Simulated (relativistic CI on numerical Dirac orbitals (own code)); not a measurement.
Line list: Electric-dipole lines, Db LIV

Calculated at this level of theory: Dirac-Coulomb-Breit CI, separate exchange-only KLI orbitals for each configuration, QED by a radiative potential, unscaled Slater integrals (own radial code, finite nucleus).

Configurations in the expansion (outside the closed core [Ar] 3d10): 4s2 4p6 4d10 4f6, 4s2 4p6 4d9 4f7, 4s2 4p6 4d10 4f5 5s, 4s2 4p5 4d10 4f7, 4s2 4p6 4d10 4f5 5p, 4s2 4p6 4d10 4f4 5s2, 4s 4p6 4d10 4f7, 4p6 4d10 4f8, 4s2 4p6 4d10 4f5 6s, 4s2 4p5 4d10 4f5 5s2, 4s2 4p6 4d10 4f5 7s. Levels of other configurations are missing.

| λ vac (nm) | Lower | Upper | A (s⁻¹) | E lower (10³ cm⁻¹) | E upper (10³ cm⁻¹) |
| --- | --- | --- | --- | --- | --- |
| 2.6552 | 4s2 4p6 4d10 4f6 3P_0 [1] | 4s2 4p6 4d9 4f7 5P°_1 [369] | 2.16e+11 | 0.0 | 3766.3 |
| 2.6871 | 4s2 4p6 4d10 4f6 3P_0 [1] | 4s2 4p6 4d9 4f7 3D°_1 [355] | 1.59e+12 | 0.0 | 3721.5 |
| 2.7043 | 4s2 4p6 4d10 4f6 3P_0 [1] | 4s2 4p6 4d9 4f7 3D°_1 [349] | 4.49e+12 | 0.0 | 3697.8 |
| 2.7734 | 4s2 4p6 4d10 4f6 5D_1 [2] | 4s2 4p6 4d9 4f7 5P°_2 [388] | 1.72e+11 | 196.3 | 3802.0 |
| 2.8014 | 4s2 4p6 4d10 4f6 5D_1 [2] | 4s2 4p6 4d9 4f7 3D°_2 [368] | 5.20e+11 | 196.3 | 3766.0 |
| 2.8113 | 4s2 4p6 4d10 4f6 5D_1 [2] | 4s2 4p6 4d9 4f7 3F°_2 [361] | 7.47e+11 | 196.3 | 3753.4 |
| 2.8244 | 4s2 4p6 4d10 4f6 5D_2 [4] | 4s2 4p6 4d9 4f7 3F°_3 [393] | 6.02e+11 | 271.9 | 3812.4 |
| 2.8249 | 4s2 4p6 4d10 4f6 5D_2 [4] | 4s2 4p6 4d9 4f7 5P°_3 [392] | 1.79e+11 | 271.9 | 3811.9 |
| 2.8480 | 4s2 4p6 4d10 4f6 3F_3 [5] | 4s2 4p6 4d9 4f7 3F°_3 [393] | 2.65e+11 | 301.1 | 3812.4 |
| 2.8554 | 4s2 4p6 4d10 4f6 3H_6 [3] | 4s2 4p6 4d9 4f7 3I°_7 [372] | 3.01e+11 | 271.2 | 3773.4 |
| 2.8618 | 4s2 4p6 4d10 4f6 5D_1 [2] | 4s2 4p6 4d9 4f7 3F°_2 [345] | 1.54e+11 | 196.3 | 3690.6 |
| 2.8656 | 4s2 4p6 4d10 4f6 5G_4 [6] | 4s2 4p6 4d9 4f7 3F°_3 [393] | 7.17e+10 | 322.8 | 3812.4 |
| 2.8680 | 4s2 4p6 4d10 4f6 3H_6 [3] | 4s2 4p6 4d9 4f7 7G°_7 [362] | 7.35e+10 | 271.2 | 3757.9 |
| 2.8723 | 4s2 4p6 4d10 4f6 5D_2 [4] | 4s2 4p6 4d9 4f7 3F°_2 [361] | 7.88e+10 | 271.9 | 3753.4 |
| 2.8911 | 4s2 4p6 4d10 4f6 5D_2 [4] | 4s2 4p6 4d9 4f7 3G°_3 [360] | 7.78e+10 | 271.9 | 3730.8 |
| 2.8992 | 4s2 4p6 4d10 4f6 3H_6 [3] | 4s2 4p6 4d9 4f7 5I°_7 [354] | 3.79e+10 | 271.2 | 3720.4 |
| 2.9078 | 4s2 4p6 4d10 4f6 5G_4 [6] | 4s2 4p6 4d9 4f7 3H°_5 [365] | 6.63e+10 | 322.8 | 3761.8 |
| 2.9422 | 4s2 4p6 4d10 4f6 3H_6 [3] | 4s2 4p6 4d9 4f7 3I°_7 [338] | 2.10e+10 | 271.2 | 3670.1 |
| 2.9552 | 4s2 4p6 4d10 4f6 3F_3 [5] | 4s2 4p6 4d9 4f7 5F°_4 [344] | 6.51e+10 | 301.1 | 3685.0 |
| 2.9799 | 4s2 4p6 4d10 4f6 3H_5 [7] | 4s2 4p6 4d9 4f7 3H°_6 [343] | 8.05e+10 | 326.7 | 3682.5 |

Terms are leading LS components. Brackets give the number of a level in order of energy, since labels repeat. The list gives strong lines, with weight on those to low levels, without lines whose two gauges differ by over a factor of 2.5, among the lowest 400 of 9909 levels, so that lines to higher ones, which can be the strongest, are missing. Levels whose partners in the same complex of configurations lie outside the list can be far off, and so can their lines. Rates are taken at the computed energies, electric ones in the length gauge.

At this charge energies of transitions that change n are usually good to better than 1 %, and those within a shell (Δn = 0) to a few per cent.

LS names give the leading component of a level, which can be under half, so a name can repeat, a term be missing and a line seem to break the LS rules.

Time and hardware: the run behind this took 13 s (wall time) on one thread (processor not recorded).
